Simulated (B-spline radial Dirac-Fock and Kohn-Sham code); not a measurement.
Ionisation of each subshell: Rf¹⁰²⁺

System: the Rf¹⁰²⁺ ion in the configuration 1s2 (predicted ground configuration); nuclear rms radius 5.9532 fm (A = 267).

These are calculated numbers from a radial finite-basis atomic code; the model is ΔSCF Dirac-Fock with Breit, self-energy and vacuum polarisation, finite nucleus, configuration average. Correlation and solid-state effects are left out. Energies are counted from the vacuum level.

All terms are in eV, carry their sign (relaxation lowers the binding energy) and add up to the binding energy; ⟨r⟩ is the mean radius of the orbital in the initial state.

```
subshell  −ε (Koopmans)  relaxation    Breit      QED  binding energy  ⟨r⟩ (bohr)
      1s       175184.5       -3.05  -507.18  -409.65        174264.6       0.011
```

For the deepest level, K (1s), the Breit terms make up -0.291 % of the binding energy, QED -0.235 % and orbital relaxation -0.002 %.

Going to the tabulated ground configuration of the next ion removes an electron from K (1s), computed at 174264.6 eV. NIST lists 174265 ± 9 eV as the ionisation energy of this species (theoretical), +0.36 eV from the computed value, within the stated uncertainty.
